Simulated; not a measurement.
A set of 12 reactions (group exchange), with CCSD(T)/CBS values in kJ/mol:

| reaction | ΔE |
| --- | --- |
| `[OH][GeH2][NH][SiH](O)Cl` + `C[SiH](O)Cl` → `O[Si@H](Cl)C[Si@H](O)Cl` + `[NH2][GeH2][OH]` | 75.6 |
| `CO[SiH2]S[SiH2]O` + `C=CF` → `O[SiH2]S[SiH3]` + `CO/C=C/F` | 180.7 |
| `F[CH](F)[GeH3]` + `BrCBr` → `[GeH3][Br]` + `FC(F)CBr` | -166.3 |
| `[BH2][InH][F]` + `C=CSC` → `BC(=C)SC` + `[F][InH2]` | -31.5 |
| `C[Se]CO` + `B1CO1` → `C[Se]B1CO1` + CH₃OH | -87.4 |
| `N=[C](O)[AlH2]` + `COB(C)O` → `CO[B](C)[AlH2]` + `N=C(O)O` | 206.2 |
| `[OH][In]([Cl])[O][SiH3]` + `CC(N)S` → `NC(S)C[SiH3]` + `[OH][In]([OH])[Cl]` | 103.7 |
| `OC(F)([SiH3])[SeH]` + GeH₄ → `[GeH3][SeH]` + `OC(F)[SiH3]` | -97.9 |
| `CB([SeH])[SeH]` + `OCO` → `OC[SeH]` + `CB(O)[SeH]` | -54.1 |
| `C[SiH2]O` + `CN[SiH](C)O` → `C[SiH](O)N[SiH2]O` + `CC` | -114.4 |
| `N=[C](O)[AlH][F]` + `[NH2][ZnH]` → `[NH2][Zn][AlH][F]` + `N=CO` | -51.3 |
| `O[SiH](O)F` + `CC(C)(C)CS` → `O[SiH](F)CS` + `CC(C)(C)O` | 152.8 |

Gas-phase electronic energies from the program, PBE0-D4/def2-TZVP geometries. CBS: MP2 limit from def2 TZ/QZ plus the TZ coupled-cluster correction, frozen cores. This one scheme is used for every species. Functionals use def2-TZVPP. B3LYP here is the variant with VWN-RPA as its local correlation; programs differ in this. Elements past krypton have def2 core potentials. For Br, Ge, In, Se outer-core shells are correlated without core-valence functions, which leaves a few kJ/mol of doubt a bond. Scalar relativity is left out up to krypton. Each species was taken in one conformer, which may not be the lowest.

Give the mean, mean absolute and largest difference (level minus CCSD(T)/CBS, kJ/mol) for: PBE-D4, r2SCAN-D4, PBE0-D4, ωB97M-V, B2PLYP, PBE, r2SCAN, PBE0, B3LYP, CCSD(T)/def2-TZVPP, MP2/def2-QZVPP, HF/CBS(def2), MP2/CBS(def2), CCSD/CBS(def2). (An estimate is asked.)

The calculation gave: 
| level | mean | mean absolute | largest |
| --- | --- | --- | --- |
| PBE-D4 | -5.6 | 10.8 | -24.4 |
| r2SCAN-D4 | -3.5 | 4.4 | -13.2 |
| PBE0-D4 | -6.1 | 7.2 | -22.5 |
| ωB97M-V | -2.1 | 3.5 | -7.0 |
| B2PLYP | -1.1 | 2.8 | -6.4 |
| PBE | -6.3 | 11.0 | -24.6 |
| r2SCAN | -3.6 | 4.3 | -13.1 |
| PBE0 | -6.7 | 8.1 | -22.4 |
| B3LYP | -3.1 | 6.5 | -15.2 |
| CCSD(T)/def2-TZVPP | -0.4 | 1.4 | 4.3 |
| MP2/def2-QZVPP | 1.9 | 3.7 | 11.9 |
| HF/CBS(def2) | -3.8 | 11.4 | 30.9 |
| MP2/CBS(def2) | 1.9 | 3.6 | 11.5 |
| CCSD/CBS(def2) | -0.3 | 2.0 | -5.5 |

The largest T1 diagnostic in the set is 0.016, for `[F][InH2]` (customary mark 0.02).

CCSD(T)/CBS is a level of theory with its own doubt, and the functionals carry their triple-zeta basis error, so these figures describe this set and don't rank the functionals.

Wall-clock times of runs on species here (4 to 18 atoms): PBE-D4/def2-TZVPP single point (48 runs), 0.75 to 7 s each on 2 to 4 threads, plus one NVIDIA H100 GPU for 5 of the runs; B97M-V/def2-TZVPP single point (34 runs), 1.8 to 19 s each on 2 to 4 threads, plus one NVIDIA H100 GPU for one of the runs; PBE0-D4/def2-TZVP relaxation (48 runs), 2.5 s to 3.7 min each on 2 to 4 threads, plus one NVIDIA H100 GPU for 6 of the runs; PBE0-D4/def2-TZVP vibrational analysis (32 runs), 17 s to 4.5 min each on 2 to 4 threads. They ran on various AMD EPYC, Arm Neoverse and Intel Xeon processors (where recorded). Some hosts and some GPUs were shared with other jobs. The program was a development build.
